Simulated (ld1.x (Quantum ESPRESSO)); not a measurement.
## iron (Fe): PAW pseudisation with PBE, fully relativistic reference atom.

The input file (ld1.x (Quantum ESPRESSO) 7.5):

```
&input
   title='Fe', zed=26., rel=2, dft='PBE', iswitch=3,
   config='[Ar] 3d6 4s2 4p0', rel_dist='average',
   nld=5, rlderiv=1.85, eminld=-9.0, emaxld=5.0, deld=0.04
 /
 &inputp
   pseudotype=3, lpaw=.true., tm=.true., lloc=-2, rcloc=0.85,
   nlcc=.true.,
   which_augfun='PSQ', rmatch_augfun_nc=.true.,
   file_pseudopw='Fe.UPF', file_wfcaegen='ae.wfc', file_wfcncgen='nc.wfc', file_beta='beta', file_chi='chi', file_wfcusgen='us.wfc'
 /
6
3S  1  0   2.00   0.00  1.10  1.25  0.0
4S  2  0   2.00   0.00  1.10  1.25  0.0
3P  2  1   6.00   0.00  1.20  1.70  0.0
4P  3  1   0.00   0.00  1.20  1.70  0.0
3D  3  2   6.00   0.00  0.65  0.90  0.0
3D  3  2   0.00  -0.10  0.65  0.90  0.0
 &test
   configts(1)='3s2 3p6 3d6 4s2 4p0'
 /
```

Command:

```bash
ld1.x < Fe.in > Fe.out
```

The program printed (shortened: banner, matrices, multipoles, cross overlaps and the repeated all-electron block are left out):

```
Program LD1 v.7.5
     --------------------------- All-electron run ----------------------------

     Fe
     dirac relativistic calculation

     atomic number is 26.00
     dft =PBE   lsd =0 sic =0 latt =0  beta=0.20 tr2=1.0E-14
     Exchange-correlation= PBE
                           (   1   4   3   4   0   0   0)
     mesh =1191 r(mesh) = 101.18024 a.u. xmin = -7.00 dx = 0.01250
     1 Ry =  13.60569312 eV, c = 137.03599908

     n l j   nl                  e(Ry)          e(Ha)          e(eV)
     Spin orbit split results
     1 0 0.5 1S 1( 2.00)      -514.3002      -257.1501     -6997.4102
     2 0 0.5 2S 1( 2.00)       -60.2314       -30.1157      -819.4895
     2 1 0.5 2P 1( 2.00)       -51.9329       -25.9664      -706.5824
     2 1 1.5 2P 1( 4.00)       -51.0155       -25.5078      -694.1015
     3 0 0.5 3S 1( 2.00)        -6.9086        -3.4543       -93.9960
     3 1 0.5 3P 1( 2.00)        -4.4880        -2.2440       -61.0623
     3 1 1.5 3P 1( 4.00)        -4.3747        -2.1873       -59.5202
     3 2 1.5 3D 1( 2.40)        -0.5583        -0.2792        -7.5964
     3 2 2.5 3D 1( 3.60)        -0.5471        -0.2736        -7.4443
     4 0 0.5 4S 1( 2.00)        -0.3889        -0.1945        -5.2913
     4 1 0.5 4P 1( 0.00)        -0.0996        -0.0498        -1.3545
     4 1 1.5 4P 1( 0.00)        -0.0964        -0.0482        -1.3112
     Averaged results
     1 0     1S 1( 2.00)      -514.3002      -257.1501     -6997.4102
     2 0     2S 1( 2.00)       -60.2314       -30.1157      -819.4895
     2 1     2P 1( 6.00)       -51.3213       -25.6606      -698.2618
     3 0     3S 1( 2.00)        -6.9086        -3.4543       -93.9960
     3 1     3P 1( 6.00)        -4.4124        -2.2062       -60.0342
     3 2     3D 1( 6.00)        -0.5516        -0.2758        -7.5052
     4 0     4S 1( 2.00)        -0.3889        -0.1945        -5.2913
     4 1     4P 1( 0.00)        -0.0974        -0.0487        -1.3256

     final scf error:  9.2E-15 reached in  32 iterations

     Etot =   -2544.954159 Ry,   -1272.477080 Ha,  -34625.865304 eV

     Ekin =    2580.331492 Ry,    1290.165746 Ha,   35107.198431 eV
     Encl =   -6090.775582 Ry,   -3045.387791 Ha,  -82869.223452 eV
     Eh   =    1076.654073 Ry,     538.327037 Ha,   14648.624919 eV
     Exc  =    -111.164142 Ry,     -55.582071 Ha,   -1512.465202 eV

     normalization and overlap integrals

     s(1S/1S) =  1.000000  <r> =   0.0585  <r2> =    0.0046  r(max) =   0.0385
     s(2S/2S) =  1.000000  <r> =   0.2667  <r2> =    0.0841  r(max) =   0.2213
     s(2P/2P) =  1.000000  <r> =   0.2334  <r2> =    0.0671  r(max) =   0.1790
     s(2P/2P) =  1.000000  <r> =   0.2365  <r2> =    0.0687  r(max) =   0.1812
     s(3S/3S) =  1.000000  <r> =   0.8105  <r2> =    0.7587  r(max) =   0.6990
     s(3P/3P) =  1.000000  <r> =   0.8514  <r2> =    0.8557  r(max) =   0.7078
     s(3P/3P) =  1.000000  <r> =   0.8608  <r2> =    0.8748  r(max) =   0.7167
     s(3D/3D) =  1.000000  <r> =   1.1367  <r2> =    1.7508  r(max) =   0.7078
     s(3D/3D) =  1.000000  <r> =   1.1438  <r2> =    1.7747  r(max) =   0.7167
     s(4S/4S) =  1.000000  <r> =   2.9887  <r2> =   10.4180  r(max) =   2.4095
     s(4P/4P) =  1.000000  <r> =   4.4334  <r2> =   23.7479  r(max) =   3.2933
     s(4P/4P) =  1.000000  <r> =   4.4908  <r2> =   24.3650  r(max) =   3.3348

     ------------------------ End of All-electron run ------------------------

     --------------------- Generating PAW atomic setup --------------------

      Generating local potential from pseudized AE potential:
      Matching radius rcloc =   0.8500
      Enforcing V''(0)=0 (lloc=-2)

      Local pseudo, rcloc= 0.854 Estimated cut-off energy=    42.52 Ry

      Computing core charge for nlcc:

       r > 0.39 : true rho core
       r < 0.39 : rho core = a sin(br)/r    a=  47.06  b=   6.70

      Integrated core pseudo-charge :   3.73

     Fully relativistic calculation: |psi|^2

     Wfc 3S LC norm =  0.99965132 SC norm =  0.00034855 missing  0.00000014
     Speed at rcutus      0.989 a.u.,  v/c =  0.007220,  (v/c)^2 = -0.00005213

     Wfc 4S LC norm =  0.99996974 SC norm =  0.00002691 missing  0.00000334
     Speed at rcutus      0.433 a.u.,  v/c =  0.003162,  (v/c)^2 =  0.00001000

     Wfc 3P LC norm =  0.99969160 SC norm =  0.00030827 missing  0.00000013
     Speed at rcutus      0.459 a.u.,  v/c =  0.003352,  (v/c)^2 = -0.00001124

     Wfc 3P LC norm =  0.99969693 SC norm =  0.00030261 missing  0.00000046
     Speed at rcutus      0.462 a.u.,  v/c =  0.003375,  (v/c)^2 = -0.00001139

     Wfc 4P LC norm =  0.99998640 SC norm =  0.00001233 missing  0.00000127
     Speed at rcutus      0.376 a.u.,  v/c =  0.002741,  (v/c)^2 =  0.00000751

     Wfc 4P LC norm =  0.99998674 SC norm =  0.00000927 missing  0.00000399
     Speed at rcutus      0.363 a.u.,  v/c =  0.002652,  (v/c)^2 =  0.00000703

     Wfc 3D LC norm =  0.99981123 SC norm =  0.00018875 missing  0.00000002
     Speed at rcutus      2.616 a.u.,  v/c =  0.019087,  (v/c)^2 =  0.00036432

     Wfc 3D LC norm =  0.99981278 SC norm =  0.00018328 missing  0.00000394
     Speed at rcutus      2.613 a.u.,  v/c =  0.019070,  (v/c)^2 =  0.00036368
      Wfc-us  3S rcutus= 1.242  Estimated cut-off energy=    34.42 Ry
      Wfc-us  4S rcutus= 1.242  Estimated cut-off energy=    68.60 Ry
      Wfc-us  3P rcutus= 1.719  Estimated cut-off energy=    29.41 Ry
      Wfc-us  3P rcutus= 1.719  Estimated cut-off energy=    29.35 Ry
      Wfc-us  4P rcutus= 1.719  Estimated cut-off energy=    55.80 Ry
      Wfc-us  4P rcutus= 1.719  Estimated cut-off energy=    55.70 Ry
      Wfc-us  3D rcutus= 0.898  Estimated cut-off energy=   139.66 Ry
      Wfc-us  3D rcutus= 0.898  Estimated cut-off energy=   139.62 Ry
      Wfc-us  3D rcutus= 0.898  Estimated cut-off energy=   141.00 Ry
      Wfc-us  3D rcutus= 0.898  Estimated cut-off energy=   140.92 Ry

     Required augmentation: PSQ   radius:    1.700000

     Q pseudized with Bessel functions
     Expected ecutrho=     957.4485 due to l1=  2   l2=  2

     Estimated PAW energy = -328.659207 Ryd

     ------------------- End of pseudopotential generation -------------------

     Computing logarithmic derivative in   1.84167
     Computing logarithmic derivative in   1.84167
     Computing the partial wave expansion
     R is outside the sphere for l=    0 j= 0.50
     R is outside the sphere for l=    0 j= 0.50
     R is outside the sphere for l=    1 j= 0.50
     R is outside the sphere for l=    1 j= 0.50
     R is outside the sphere for l=    1 j= 1.50
     R is outside the sphere for l=    1 j= 1.50
     R is outside the sphere for l=    2 j= 1.50
     R is outside the sphere for l=    2 j= 1.50
     R is outside the sphere for l=    2 j= 2.50
     R is outside the sphere for l=    2 j= 2.50

     ---------------------- Testing the pseudopotential ----------------------

     Fe
     dirac relativistic calculation

     atomic number is 26.00   valence charge is 16.00
     dft = SLA  PW   PBX  PBC   lsd =0 sic =0 latt =0  beta=0.20 tr2=1.0E-14
     mesh =1191 r(mesh) = 101.18024 xmin = -7.00 dx = 0.01250

     n l  j  nl             e AE (Ry)       e PS (Ry)    De AE-PS (Ry)
     1 0 0.5 3S   1( 2.00)       -6.90858       -6.90859        0.00001
     2 1 0.5 3P   1( 2.00)       -4.48799       -4.48801        0.00002
     2 1 1.5 3P   1( 4.00)       -4.37466       -4.37467        0.00002
     3 2 1.5 3D   1( 2.40)       -0.55832       -0.55824       -0.00008
     3 2 2.5 3D   1( 3.60)       -0.54715       -0.54721        0.00006
     2 0 0.5 4S   1( 2.00)       -0.38890       -0.38890       -0.00000
     3 1 0.5 4P   1( 0.00)       -0.09956       -0.09956       -0.00000
     3 1 1.5 4P   1( 0.00)       -0.09637       -0.09637        0.00000

     eps = 7.9E-18  iter =  6

     Etot =   -2544.954159 Ry,   -1272.477080 Ha,  -34625.865304 eV
     Etotps =  -328.659125 Ry,    -164.329563 Ha,   -4471.635199 eV

     Ekin =     280.940754 Ry,     140.470377 Ha,    3822.393682 eV
     Encl =    -709.265891 Ry,    -354.632945 Ha,   -9650.054053 eV
     Ehrt =     210.830160 Ry,     105.415080 Ha,    2868.490457 eV
     Ecxc =    -111.164148 Ry,     -55.582074 Ha,   -1512.465286 eV
     (Ecc =     -12.947840 Ry,      -6.473920 Ha,    -176.164341 eV)

     ---------------------- End of pseudopotential test ----------------------
```

Generation and configuration tests took about 2.7 s on one core of a shared server CPU.

Transferability test of the new file with ld1.x, input:

```
&input
   title='Fe', zed=26., rel=2, dft='PBE', iswitch=2,
   config='[Ar] 3d6 4s2 4p0', rel_dist='average'
 /
 &test
   file_pseudo='Fe.UPF', nconf=8,
   configts(1)='3s2 3p6 3d6 4s2 4p0',
   configts(2)='3s2 3p6 3d6 4s1 4p0',
   configts(3)='3s2 3p6 3d6 4s0 4p0',
   configts(4)='3s2 3p6 3d5 4s0 4p0',
   configts(5)='3s2 3p6 3d6.5 4s1.5 4p0',
   configts(6)='3s2 3p6 3d5 4s2 4p0',
   configts(7)='3s2 3p6 3d7 4s1 4p0',
   configts(8)='3s2 3p5 3d6 4s2 4p0'
 /
```

```bash
ld1.x < Fe.test.in > Fe.test.out
```

Pseudopotential blocks of its output, shortened (energy terms left out):

```
     ---------------------- Testing the pseudopotential ----------------------

     n l  j  nl             e AE (Ry)       e PS (Ry)    De AE-PS (Ry)
     1 0 0.5 3S   1( 2.00)       -6.90858       -6.90859        0.00001
     2 1 0.5 3P   1( 2.00)       -4.48799       -4.48801        0.00002
     2 1 1.5 3P   1( 4.00)       -4.37466       -4.37467        0.00002
     3 2 1.5 3D   1( 2.40)       -0.55832       -0.55824       -0.00008
     3 2 2.5 3D   1( 3.60)       -0.54715       -0.54721        0.00006
     2 0 0.5 4S   1( 2.00)       -0.38890       -0.38890       -0.00000
     3 1 0.5 4P   1( 0.00)       -0.09956       -0.09956       -0.00000
     3 1 1.5 4P   1( 0.00)       -0.09637       -0.09637        0.00000

     eps = 7.9E-18  iter =  6

     Etot =   -2544.954159 Ry,   -1272.477080 Ha,  -34625.865304 eV
     Etotps =  -328.659125 Ry,    -164.329563 Ha,   -4471.635199 eV

     ---------------------- End of pseudopotential test ----------------------

          ---------------------- Testing the pseudopotential ----------------------

     n l  j  nl             e AE (Ry)       e PS (Ry)    De AE-PS (Ry)
     1 0 0.5 3S   1( 2.00)       -7.53517       -7.53213       -0.00305
     2 1 0.5 3P   1( 2.00)       -5.11544       -5.11250       -0.00293
     2 1 1.5 3P   1( 4.00)       -5.00231       -4.99945       -0.00286
     3 2 1.5 3D   1( 2.40)       -1.17952       -1.17743       -0.00209
     3 2 2.5 3D   1( 3.60)       -1.16818       -1.16626       -0.00191
     2 0 0.5 4S   1( 1.00)       -0.90604       -0.90632        0.00028
     3 1 0.5 4P   1( 0.00)       -0.54335       -0.54259       -0.00077
     3 1 1.5 4P   1( 0.00)       -0.53740       -0.53558       -0.00182

     eps = 5.7E-15  iter = 12

     Etot =   -2544.312588 Ry,   -1272.156294 Ha,  -34617.136286 eV
     Etotps =  -328.017418 Ry,    -164.008709 Ha,   -4462.904334 eV
     dEtot_ae =       0.641571 Ry
     dEtot_ps =       0.641707 Ry,   Delta E=      -0.000136 Ry

     ---------------------- End of pseudopotential test ----------------------

          ---------------------- Testing the pseudopotential ----------------------

     n l  j  nl             e AE (Ry)       e PS (Ry)    De AE-PS (Ry)
     1 0 0.5 3S   1( 2.00)       -8.26486       -8.25833       -0.00652  !
     2 1 0.5 3P   1( 2.00)       -5.84531       -5.83896       -0.00634  !
     2 1 1.5 3P   1( 4.00)       -5.73232       -5.72612       -0.00620  !
     3 2 1.5 3D   1( 2.40)       -1.89708       -1.89248       -0.00460
     3 2 2.5 3D   1( 3.60)       -1.88549       -1.88109       -0.00440
     2 0 0.5 4S   1( 0.00)       -1.48450       -1.48492        0.00042
     3 1 0.5 4P   1( 0.00)       -1.05673       -1.05603       -0.00070
     3 1 1.5 4P   1( 0.00)       -1.04790       -1.04410       -0.00379

     eps = 3.4E-15  iter = 18

     Etot =   -2543.121674 Ry,   -1271.560837 Ha,  -34600.933068 eV
     Etotps =  -326.826135 Ry,    -163.413067 Ha,   -4446.696096 eV
     dEtot_ae =       1.832486 Ry
     dEtot_ps =       1.832990 Ry,   Delta E=      -0.000505 Ry

     ---------------------- End of pseudopotential test ----------------------

          ---------------------- Testing the pseudopotential ----------------------

     n l  j  nl             e AE (Ry)       e PS (Ry)    De AE-PS (Ry)
     1 0 0.5 3S   1( 2.00)       -9.63896       -9.68477        0.04581  !
     2 1 0.5 3P   1( 2.00)       -7.20313       -7.24512        0.04199  !
     2 1 1.5 3P   1( 4.00)       -7.08698       -7.12791        0.04093  !
     3 2 1.5 3D   1( 2.00)       -3.18395       -3.22101        0.03706  !
     3 2 2.5 3D   1( 3.00)       -3.17088       -3.20782        0.03694  !
     2 0 0.5 4S   1( 0.00)       -2.30035       -2.30259        0.00224
     3 1 0.5 4P   1( 0.00)       -1.78255       -1.84470        0.06214  !
     3 1 1.5 4P   1( 0.00)       -1.76932       -1.85720        0.08788  !

     eps = 1.5E-15  iter = 13

     Etot =   -2540.606354 Ry,   -1270.303177 Ha,  -34566.710398 eV
     Etotps =  -324.298710 Ry,    -162.149355 Ha,   -4412.308732 eV
     dEtot_ae =       4.347805 Ry
     dEtot_ps =       4.360415 Ry,   Delta E=      -0.012609 Ry

     ---------------------- End of pseudopotential test ----------------------

          ---------------------- Testing the pseudopotential ----------------------

     n l  j  nl             e AE (Ry)       e PS (Ry)    De AE-PS (Ry)
     1 0 0.5 3S   1( 2.00)       -6.72716       -6.71948       -0.00769  !
     2 1 0.5 3P   1( 2.00)       -4.31164       -4.30404       -0.00760  !
     2 1 1.5 3P   1( 4.00)       -4.19924       -4.19185       -0.00739  !
     3 2 1.5 3D   1( 2.60)       -0.40924       -0.40503       -0.00421
     3 2 2.5 3D   1( 3.90)       -0.39868       -0.39470       -0.00398
     2 0 0.5 4S   1( 1.50)       -0.34829       -0.34950        0.00121
     3 1 0.5 4P   1( 0.00)       -0.08095       -0.07948       -0.00147
     3 1 1.5 4P   1( 0.00)       -0.07833       -0.07543       -0.00290

     eps = 1.0E-14  iter = 17

     Etot =   -2545.007622 Ry,   -1272.503811 Ha,  -34626.592696 eV
     Etotps =  -328.711080 Ry,    -164.355540 Ha,   -4472.342086 eV
     dEtot_ae =      -0.053462 Ry
     dEtot_ps =      -0.051955 Ry,   Delta E=      -0.001507 Ry

     ---------------------- End of pseudopotential test ----------------------

          ---------------------- Testing the pseudopotential ----------------------

     n l  j  nl             e AE (Ry)       e PS (Ry)    De AE-PS (Ry)
     1 0 0.5 3S   1( 2.00)       -8.01611       -8.05317        0.03706  !
     2 1 0.5 3P   1( 2.00)       -5.58265       -5.61629        0.03364  !
     2 1 1.5 3P   1( 4.00)       -5.46678       -5.49950        0.03272  !
     3 2 1.5 3D   1( 2.00)       -1.58997       -1.61838        0.02841  !
     3 2 2.5 3D   1( 3.00)       -1.57738       -1.60569        0.02831  !
     2 0 0.5 4S   1( 2.00)       -1.03265       -1.03226       -0.00039
     3 1 0.5 4P   1( 0.00)       -0.62938       -0.65145        0.02206  !
     3 1 1.5 4P   1( 0.00)       -0.62195       -0.65966        0.03771  !

     eps = 2.4E-15  iter = 17

     Etot =   -2543.910019 Ry,   -1271.955009 Ha,  -34611.659046 eV
     Etotps =  -327.603818 Ry,    -163.801909 Ha,   -4457.277010 eV
     dEtot_ae =       1.044141 Ry
     dEtot_ps =       1.055307 Ry,   Delta E=      -0.011167 Ry

     ---------------------- End of pseudopotential test ----------------------

          ---------------------- Testing the pseudopotential ----------------------

     n l  j  nl             e AE (Ry)       e PS (Ry)    De AE-PS (Ry)
     1 0 0.5 3S   1( 2.00)       -6.57515       -6.56481       -0.01034  !
     2 1 0.5 3P   1( 2.00)       -4.16369       -4.15305       -0.01064  !
     2 1 1.5 3P   1( 4.00)       -4.05201       -4.04167       -0.01035  !
     3 2 1.5 3D   1( 2.80)       -0.28641       -0.28231       -0.00411
     3 2 2.5 3D   1( 4.20)       -0.27643       -0.27261       -0.00382
     2 0 0.5 4S   1( 1.00)       -0.31271       -0.31566        0.00294
     3 1 0.5 4P   1( 0.00)       -0.06522       -0.06370       -0.00152
     3 1 1.5 4P   1( 0.00)       -0.06308       -0.05962       -0.00346

     eps = 6.1E-15  iter = 21

     Etot =   -2545.012316 Ry,   -1272.506158 Ha,  -34626.656570 eV
     Etotps =  -328.712611 Ry,    -164.356305 Ha,   -4472.362908 eV
     dEtot_ae =      -0.058157 Ry
     dEtot_ps =      -0.053486 Ry,   Delta E=      -0.004671 Ry

     ---------------------- End of pseudopotential test ----------------------
```

The test run then stopped with an error in new_paw_hamiltonian: “negative rho”.
